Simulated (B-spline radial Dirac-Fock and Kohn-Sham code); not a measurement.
## Md¹⁶⁺: L3-M23M23 lines in intermediate coupling

System: mendelevium as Md¹⁶⁺ in the configuration [Xe] 4f14 5d10 5f5 6s2.

Input of the calculation (task.json; shells as n, l, electrons):

```json
{"items": [{
  "Z": 101,
  "q": 16,
  "cfg": [[1, 0, 2], [2, 0, 2], [2, 1, 6], [3, 0, 2], [3, 1, 6], [3, 2, 10], [4, 0, 2], [4, 1, 6], [4, 2, 10], [4, 3, 14], [5, 0, 2], [5, 1, 6], [5, 2, 10], [5, 3, 5], [6, 0, 2]],
  "A": 258,
  "rrms": 5.8921,
  "do": ["binding", "quiet", "double"]
}]}
```

Command: `python xray_run.py task.json out`

Method: multi-electron Dirac-Fock with separately optimised hole states, Breit and Lamb-shift corrections added in first order. Computed with a radial atomic solver. The two-hole levels come from diagonalising the Coulomb interaction among the jj configurations; intensities are independent-particle Coulomb rates. Kinetic energies are from the vacuum level. The model has no electron correlation. Open outer shells are spectators and are not coupled to the holes.

| kinetic energy (eV) | J | leading jj holes (weight) | leading LS term (weight) |
| --- | --- | --- | --- |
| 6851.7 | 0 | M2M2 (1.00) | ³P0 (0.66) |
| 8316.3 | 2 | M2M3 (1.00) | ¹D2 (0.67) |
| 8329.8 | 1 | M2M3 (1.00) | ³P1 (1.00) |
| 9750.9 | 0 | M3M3 (1.00) | ¹S0 (0.66) |
| 9778.5 | 2 | M3M3 (1.00) | ³P2 (0.67) |

The intensity is shared as follows: 9778.5 eV 38.9 %, 8316.3 eV 34.1 %, 8329.8 eV 14.9 %, 9750.9 eV 12.1 %, 6851.7 eV 0.0 %.

The strongest line, by its leading LS label ³P2, lies at 9778.5 eV. The mean weight of the leading component is 1.00 in jj and 0.73 in LS coupling, so jj labels describe these levels better.
